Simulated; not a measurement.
Compare A (`C[SiH](N)[AlH2]`) with its isomer B (`N[CH]([AlH2])[SiH3]`).

Gas-phase electronic energies from the program, PBE0-D4/def2-TZVP geometries. CCSD(T)/CBS is the MP2 limit (def2-TZVPP, def2-QZVPP) plus CCSD(T) − MP2 in def2-TZVPP, frozen cores. Functionals use def2-TZVPP. B3LYP here is the variant with VWN-RPA as its local correlation; programs differ in this. One conformer a species, not always the lowest.

A:

```xyz
12

C    -1.445   -0.651    0.712
Si    0.291    0.036    0.448
N     1.472   -1.122   -0.066
Al    0.343    1.878   -1.186
H    -1.871   -1.041   -0.216
H    -1.430   -1.465    1.443
H    -2.113    0.127    1.093
H     0.742    0.522    1.790
H     1.557   -1.360   -1.041
H     1.728   -1.901    0.519
H    -0.209    3.333   -0.847
H     0.935    1.643   -2.649
```

B:

```xyz
12

N    -0.795   -0.753   -1.203
C     0.131    0.136   -0.500
Al   -0.801    1.615    0.393
Si    0.978   -0.858    0.850
H    -0.313   -1.462   -1.741
H    -1.422   -0.261   -1.825
H     0.931    0.579   -1.124
H     0.006    2.562    1.379
H    -2.340    1.855    0.085
H     0.033   -1.134    1.971
H     1.448   -2.169    0.319
H     2.144   -0.111    1.396
```

(1) Which is lower in electronic energy at CCSD(T)/CBS, and by how much? (Estimate.)

(2) Give E(B) − E(A) in kJ/mol with HF/def2-TZVPP, B2PLYP, B3LYP, r2SCAN-D4, CCSD/def2-TZVPP, PBE0-D4, PBE-D4. (Best estimate.)

Largest T1 diagnostic: 0.011.

## Answers

(1) Computed: A, by 134.8 kJ/mol.

(2) Computed: HF/def2-TZVPP 139.7, B2PLYP 134.8, B3LYP 136.1, r2SCAN-D4 136.2, CCSD/def2-TZVPP 134.8, PBE0-D4 136.7, PBE-D4 133.9. None reverses the order clearly.

In def2-TZVPP, CCSD(T) changes the Hartree–Fock value by −6.6 kJ/mol (the triples alone add −1.7 kJ/mol) and MP2 changes it by −7.9 kJ/mol. The D4 term adds −3.4 kJ/mol with B3LYP and −1.6 kJ/mol with PBE0; it sums over pairs of atoms, weighted by their polarisabilities, and B3LYP, whose exchange is more repulsive, gets the larger term.

Wall-clock times of runs on species here (12 atoms): PBE-D4/def2-TZVPP single point (2 runs), 2.6 to 3 s each; PBE0-D4/def2-TZVPP single point (2 runs), 3 to 3.2 s each; r2SCAN-D4/def2-TZVPP single point (2 runs), 5.5 to 6 s each; MP2/def2-QZVPP single point (2 runs), 22 to 28 s each; PBE0-D4/def2-TZVP relaxation (2 runs), 45 to 94 s each; CCSD(T)/def2-TZVPP single point (2 runs), 1.8 min each. They ran on 4 threads of Arm Neoverse V1. The hosts were shared with other jobs. The program was a development build.
